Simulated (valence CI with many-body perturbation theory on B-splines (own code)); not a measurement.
**Pa XLII: calculated level list**

Level of theory: configuration interaction combined with many-body perturbation theory (CI+MBPT): four valence electrons over a frozen Dirac-Fock core [Kr] 4d10, a basis of 7 s, 7 p, 7 d, 7 f, 4 g, 2 h functions for each j, with the one-electron correlation potential Σ1, the two-electron term Σ2, the three-electron term Σ3, Breit, model QED; selected CI, second order for the rest, scaled by the run's own slope (own B-spline code, finite nucleus).

The last digits are not significant, and no measured levels were compared; by estimate large intervals hold to a few tenths of a per cent, small ones and those within an open d or f shell to about a per cent. Excitations out of the core, of the other parity, are not computed and may begin above about 241 eV (a cautious bound); beyond it only levels of the ground parity were kept, without lifetimes.

Levels 46 to 90 of 121, with energies above the lowest level, (4f5/2^4) J=4. "Leading %" is the weight of the configuration and term that name the level; weights of strongly mixed levels are sums over their largest components and can fall short. In the jj column 3d3/2^4 stands for four electrons in 3d with j = 3/2.

| No. | Configuration | Term | J | E (cm⁻¹) | Leading % | Second component | g | Leading jj |
| --- | --- | --- | --- | --- | --- | --- | --- | --- |
| 46 | 4f⁴ | ³I | 5 | 302380 | 45 | 21 % 4f⁴ ⁵F | 1.034 | 4f5/2^2 4f7/2^2 (49 %) |
| 47 | 4f⁴ | ³K | 7 | 302460 | 56 | 27 % 4f⁴ ⁵I | 1.038 | 4f5/2 4f7/2^3 (89 %) |
| 48 | 4f⁴ | ³G | 3 | 304210 | 38 | 35 % 4f⁴ ³F | 0.999 | 4f5/2^2 4f7/2^2 (81 %) |
| 49 | 4f⁴ | ³G | 4 | 304580 | 54 | 16 % 4f⁴ ³H | 1.043 | 4f5/2^2 4f7/2^2 (80 %) |
| 50 | 4f⁴ | ³F | 2 | 311830 | 37 | 28 % 4f⁴ ⁵D | 1.047 | 4f5/2^2 4f7/2^2 (79 %) |
| 51 | 4f⁴ | ⁵I | 8 | 312300 | 37 | 25 % 4f⁴ ³M | 1.076 | 4f5/2 4f7/2^3 (71 %) |
| 52 | 4f⁴ | ⁵D | 3 | 314710 | 32 | 25 % 4f⁴ ³G | 1.124 | 4f5/2^2 4f7/2^2 (72 %) |
| 53 | 4f⁴ | ⁵D | 0 | 321830 | 52 | 25 % 4f⁴ ³P |  | 4f5/2^2 4f7/2^2 (88 %) |
| 54 | 4f⁴ | ¹L | 8 | 322170 | 53 | 40 % 4f⁴ ³K | 1.056 | 4f5/2^2 4f7/2^2 (86 %) |
| 55 | 4f⁴ | ³K | 7 | 328130 | 62 | 35 % 4f⁴ ³I | 1.054 | 4f5/2^2 4f7/2^2 (96 %) |
| 56 | 4f⁴ | ³F | 3 | 339980 | 48 | 26 % 4f⁴ ³D | 1.111 | 4f5/2^2 4f7/2^2 (58 %) |
| 57 | 4f⁴ | ³H | 5 | 341740 | 46 | 35 % 4f⁴ ³G | 1.071 | 4f5/2^2 4f7/2^2 (66 %) |
| 58 | 4f⁴ | ³H | 6 | 342280 | 38 | 27 % 4f⁴ ¹I | 1.071 | 4f5/2^2 4f7/2^2 (63 %) |
| 59 | 4f⁴ | ³G | 4 | 342380 | 47 | 17 % 4f⁴ ¹G | 1.038 | 4f5/2 4f7/2^3 (57 %) |
| 60 | 4f⁴ | ³D | 1 | 345650 | 51 | 36 % 4f⁴ ³P | 0.793 | 4f5/2 4f7/2^3 (90 %) |
| 61 | 4f⁴ | ³P | 2 | 346430 | 40 | 28 % 4f⁴ ³F | 1.251 | 4f5/2 4f7/2^3 (85 %) |
| 62 | 4f⁴ | ³L | 9 | 346700 | 70 | 30 % 4f⁴ ³M | 1.076 | 4f5/2 4f7/2^3 (100 %) |
| 63 | 4f⁴ | ³G | 4 | 349310 | 32 | 22 % 4f⁴ ³H | 1.035 | 4f5/2^2 4f7/2^2 (55 %) |
| 64 | 4f⁴ | ³I | 5 | 353820 | 31 | 16 % 4f⁴ ³G | 1.072 | 4f5/2 4f7/2^3 (83 %) |
| 65 | 4f⁴ | ³F | 3 | 356010 | 43 | 34 % 4f⁴ ³D | 1.157 | 4f5/2 4f7/2^3 (72 %) |
| 66 | 4f⁴ | ³H | 6 | 356780 | 43 | 33 % 4f⁴ ³I | 1.079 | 4f5/2 4f7/2^3 (61 %) |
| 67 | 4f⁴ | ³F | 2 | 360020 | 29 | 29 % 4f⁴ ³P | 1.105 | 4f5/2^2 4f7/2^2 (68 %) |
| 68 | 4f⁴ | ³P | 1 | 364960 | 51 | 30 % 4f⁴ ³D | 1.180 | 4f5/2^2 4f7/2^2 (74 %) |
| 69 | 4f⁴ | ³I | 7 | 373570 | 46 | 44 % 4f⁴ ¹K | 1.055 | 4f5/2 4f7/2^3 (96 %) |
| 70 | 4f⁴ | ³F | 4 | 376340 | 26 | 22 % 4f⁴ ³H | 1.110 | 4f5/2 4f7/2^3 (58 %) |
| 71 | 4f⁴ | ¹N | 10 | 381300 | 57 | 43 % 4f⁴ ³M | 1.038 | 4f5/2 4f7/2^3 (92 %) |
| 72 | 4f⁴ | ¹G | 4 | 389370 | 44 | 30 % 4f⁴ ³F | 1.057 | 4f5/2 4f7/2^3 (71 %) |
| 73 | 4f⁴ | ³H | 6 | 390410 | 41 | 24 % 4f⁴ ⁵G | 1.118 | 4f5/2 4f7/2^3 (60 %) |
| 74 | 4f⁴ | ¹D | 2 | 392930 | 40 | 20 % 4f⁴ ³D | 1.035 | 4f5/2 4f7/2^3 (62 %) |
| 75 | 4f⁴ | ³H | 4 | 397050 | 26 | 21 % 4f⁴ ³F | 1.098 | 4f5/2 4f7/2^3 (68 %) |
| 76 | 4f⁴ | ³H | 5 | 399040 | 38 | 27 % 4f⁴ ³G | 1.079 | 4f5/2 4f7/2^3 (77 %) |
| 77 | 4f⁴ | ³G | 3 | 399210 | 56 | 30 % 4f⁴ ³F | 0.902 | 4f5/2 4f7/2^3 (82 %) |
| 78 | 4f⁴ | ¹I | 6 | 399420 | 37 | 32 % 4f⁴ ³H | 1.043 | 4f5/2 4f7/2^3 (87 %) |
| 79 | 4f⁴ | ³G | 5 | 405190 | 53 | 31 % 4f⁴ ³H | 1.101 | 4f5/2 4f7/2^3 (70 %) |
| 80 | 4f⁴ | ¹D | 2 | 410830 | 38 | 32 % 4f⁴ ³F | 0.996 | 4f5/2^2 4f7/2^2 (52 %) |
| 81 | 4f⁴ | ³F | 3 | 417370 | 32 | 31 % 4f⁴ ³G | 1.081 | 4f5/2 4f7/2^3 (82 %) |
| 82 | 4f⁴ | ³K | 8 | 420370 | 46 | 46 % 4f⁴ ¹L | 1.057 | 4f5/2 4f7/2^3 (75 %) |
| 83 | 4f⁴ | ³K | 8 | 428580 | 49 | 24 % 4f⁴ ¹L | 1.081 | 4f7/2^4 (70 %) |
| 84 | 4f⁴ | ³H | 6 | 431310 | 48 | 38 % 4f⁴ ¹I | 1.073 | 4f5/2^2 4f7/2^2 (74 %) |
| 85 | 4f⁴ | ³F | 4 | 432290 | 43 | 33 % 4f⁴ ¹G | 1.078 | 4f5/2^2 4f7/2^2 (51 %) |
| 86 | 4f⁴ | ³I | 7 | 434240 | 64 | 27 % 4f⁴ ³K | 1.090 | 4f5/2 4f7/2^3 (96 %) |
| 87 | 4f⁴ | ³G | 5 | 456230 | 48 | 23 % 4f⁴ ³H | 1.102 | 4f5/2 4f7/2^3 (52 %) |
| 88 | 4f⁴ | ³H | 4 | 458860 | 54 | 32 % 4f⁴ ³F | 0.982 | 4f5/2 4f7/2^3 (38 %) |
| 89 | 4f⁴ | ³P | 2 | 460450 | 41 | 22 % 4f⁴ ³D | 1.175 | 4f7/2^4 (38 %) |
| 90 | 4f⁴ | ³D | 1 | 463150 | 64 | 24 % 4f⁴ ³P | 0.849 | 4f5/2 4f7/2^3 (85 %) |

Where two levels of one J and parity lie close, their mixing, g and order are uncertain.

The calculation behind this took 3.8 min (wall time) on one thread of Intel Xeon at 2.3 GHz. The host was shared with other jobs, which can slow a run.
